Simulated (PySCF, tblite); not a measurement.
Isomers of C7H8FS (doublet state). Method: GFN2-xTB as coded in tblite; computed harmonic values from a numerical Hessian at the method's own geometry, unscaled. This tight-binding method is rough: wavenumbers can miss measured ones by several per cent, in bad cases by 10 to 20. Modes of hydrogen on sulfur can be 10 to 20 % off. One conformer each. Open shells enter through the occupations alone, without spin polarisation, and single modes of such species can be off by tens of per cent.

Electronic energies: B3LYP/pcH-1 single points on the GFN2-xTB geometries (PySCF, gas phase).

```csv
SMILES,"electronic energy, lowest = 0 (kcal/mol)"
FCC1=CC=C(S)C[CH]1,1.2
C=C[C@@H]1[CH]CSC(F)=C1,32.2
C/C=[C]\CCC(F)=C=S,63.4
CSC1=CC=C[CH][C@@H]1F,0.0
[CH2]CCc1sccc1F,25.5
C/[C]=C\CCC(F)=C=S,63.0
```

Question: How do GFN2-xTB zero-point energies change the relative energies?

Answer: 
```csv
SMILES,ZPE (kcal/mol),of it from modes above 1550 cm⁻¹,electronic (kcal/mol),"with ZPE, lowest = 0 (kcal/mol)",lowest mode (cm⁻¹),rings
CSC1=CC=C[CH][C@@H]1F,79.5,37.1,0.0,0.1,43,1
FCC1=CC=C(S)C[CH]1,78.1,35.5,1.2,0.0,31,1
[CH2]CCc1sccc1F,79.6,37.1,25.5,25.7,47,1
C=C[C@@H]1[CH]CSC(F)=C1,78.8,39.6,32.2,31.6,42,1
C/[C]=C\CCC(F)=C=S,77.9,39.4,63.0,61.6,22,0
C/C=[C]\CCC(F)=C=S,78.0,39.5,63.4,62.1,29,0
```

The zero-point energies span 1.7 kcal/mol, from `C/[C]=C\CCC(F)=C=S` to `[CH2]CCc1sccc1F`. With it `FCC1=CC=C(S)C[CH]1` becomes the lowest.

Question: And how do the electronic energies of GFN2-xTB itself compare?

Answer: `CSC1=CC=C[CH][C@@H]1F` 4.9; `FCC1=CC=C(S)C[CH]1` 0.0; `[CH2]CCc1sccc1F` 20.2; `C=C[C@@H]1[CH]CSC(F)=C1` 37.3; `C/[C]=C\CCC(F)=C=S` 70.3; `C/C=[C]\CCC(F)=C=S` 70.2 kcal/mol, lowest = 0. Against the energies above, taken from the same isomer `CSC1=CC=C[CH][C@@H]1F`, the largest difference is 10.2 kcal/mol.

Question: What do entropy and thermal enthalpy add at 298.15 K and 1 bar (rigid rotor, harmonic oscillator, one conformer each)?

Answer: 
| SMILES | point group | symmetry number | S (cal/(mol K)) | H − H(0) (kcal/mol) | ZPE + H − H(0) − TS (kcal/mol) |
| --- | --- | --- | --- | --- | --- |
| CSC1=CC=C[CH][C@@H]1F | C1 | 1 | 96.7 | 6.42 | 57.1 |
| FCC1=CC=C(S)C[CH]1 | C1 | 1 | 99.0 | 6.55 | 55.2 |
| [CH2]CCc1sccc1F | C1 | 1 | 94.4 | 6.23 | 57.7 |
| C=C[C@@H]1[CH]CSC(F)=C1 | C1 | 1 | 98.0 | 6.56 | 56.1 |
| C/C=[C]\CCC(F)=C=S | C1 | 1 | 109.5 | 7.62 | 53.0 |

S holds R ln(2S + 1) for the spin.

Not tabulated: `C/[C]=C\CCC(F)=C=S` (lowest mode only 22 cm⁻¹).

Wall-clock times with 17 atoms in the input: PySCF (6 runs), 1.8 to 3.4 min each. They ran on one thread of various Arm Neoverse and Intel Xeon processors. The times give a sense of scale. The hosts were shared, so the times are rough.
